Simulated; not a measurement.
One composition, many first guesses: B2O2. Multiplicity 1 throughout.

A. butterfly, atoms in the order B-O-B-O
B. centred triangle, atoms in the order B-O-B-O
C. planar ring, atoms in the order B-O-B-O
D. linear chain, atoms in the order B-O-B-O
E. zigzag chain, atoms in the order B-O-B-O
F. tetrahedron, atoms in the order B-O-B-O
G. rhombus, atoms in the order B-O-B-O

Question: From which guess does PBE/def2-TZVP, restricted as run reach the lowest energy?

Answer: D and E (final structure: network as at the start; a linear chain B–O–B–O; C∞v).

```json
[
 {"": "A", "first stationary point": "minimum", "final structure": "planar, 4 bonds (2 B with 2 neighbours, 2 O with 2 neighbours) [B]1O[B]O1", "point group": "D2h", "ΔE (kcal/mol)": "19.8"},
 {"": "B", "first stationary point": "minimum", "final structure": "planar, 4 bonds (2 B with 2 neighbours, 2 O with 2 neighbours) [B]1O[B]O1", "point group": "D2h", "ΔE (kcal/mol)": "19.8"},
 {"": "C", "first stationary point": "minimum", "final structure": "network as at the start; planar, 4 bonds (2 B with 2 neighbours, 2 O with 2 neighbours) [B]1O[B]O1", "point group": "D2h", "ΔE (kcal/mol)": "19.8"},
 {"": "D", "first stationary point": "minimum", "final structure": "network as at the start; a linear chain B–O–B–O", "point group": "C∞v", "ΔE (kcal/mol)": "0.0"},
 {"": "E", "first stationary point": "minimum", "final structure": "network as at the start; a linear chain B–O–B–O", "point group": "C∞v", "ΔE (kcal/mol)": "0.0"},
 {"": "F", "first stationary point": "minimum", "final structure": "planar, 4 bonds (2 B with 2 neighbours, 2 O with 2 neighbours) [B]1O[B]O1", "point group": "D2h", "ΔE (kcal/mol)": "19.8"},
 {"": "G", "first stationary point": "minimum", "final structure": "network as at the start; planar, 4 bonds (2 B with 2 neighbours, 2 O with 2 neighbours) [B]1O[B]O1", "point group": "D2h", "ΔE (kcal/mol)": "19.8"}
]
```

ΔE is the electronic energy of the final structure above the lowest one found. Bonds are judged by distance (1.2 times the sum of covalent radii, 1.32 for bridging hydrogen, 1.5 where pieces are held stiffly; atoms across a flat four-ring of two O, N, S or halogen bridges, and doubly bridged s-block atoms, are not joined). A few starts can't show that the lowest structure is among them.
The multiplicity was held at 1; other spin states were not compared, and one may lie lower.
